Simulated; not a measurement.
The structure below was handed to an optimiser as a first guess. C3H9Si (intended: SMILES [CH2][SiH](C)C), every atom displaced at random, sigma 0.10 A.

```xyz
13

C     -0.2320     1.9648     0.3441
Si    -0.0304     0.1143    -0.5906
C     -1.7963    -1.0170     0.2528
C      1.6435    -0.7301    -0.2050
H     -0.3272     2.7566    -0.1566
H     -0.0037     2.2192     1.3731
H     -0.3911     0.4884    -2.0734
H     -1.4059    -1.7785    -0.1828
H     -2.4210    -0.4560     0.0153
H     -1.0888    -1.1471     1.3442
H      2.5551    -0.1658    -0.7623
H      1.5492    -1.7470    -0.2857
H      1.9485    -0.5019     0.9269
```
Charge 0, spin multiplicity 2.

The numbers are results of PBE0/def2-TZVP, unrestricted, not measurements.

After 60 energy evaluations the energy has fallen by 5.38 eV and the intended bonds are there. Against the start: Newly counted as bonds: Si2–C3 (2.26 → 1.87 Å), C3–H10 (1.31 → 1.09 Å). The end point (Cs): minimum.

Final geometry:
```xyz
13

C     -0.1523     1.8612     0.2948
Si    -0.1124     0.1650    -0.4342
C     -1.4067    -0.9205     0.3763
C      1.6024    -0.5721    -0.2705
H      0.7126     2.5187     0.3077
H     -1.0552     2.3073     0.7030
H     -0.4367     0.2606    -1.8933
H     -1.4253    -1.9121    -0.0830
H     -2.4035    -0.4850     0.2710
H     -1.2037    -1.0448     1.4431
H      2.3494     0.0659    -0.7495
H      1.6495    -1.5555    -0.7451
H      1.8818    -0.6887     0.7797
```

At the end point <S²> = 0.75. Bonds are judged by distance (1.2 times the sum of covalent radii, 1.32 for bridging hydrogen, 1.5 where pieces are held stiffly; atoms across a flat four-ring of two O, N, S or halogen bridges, and doubly bridged s-block atoms, are not joined).
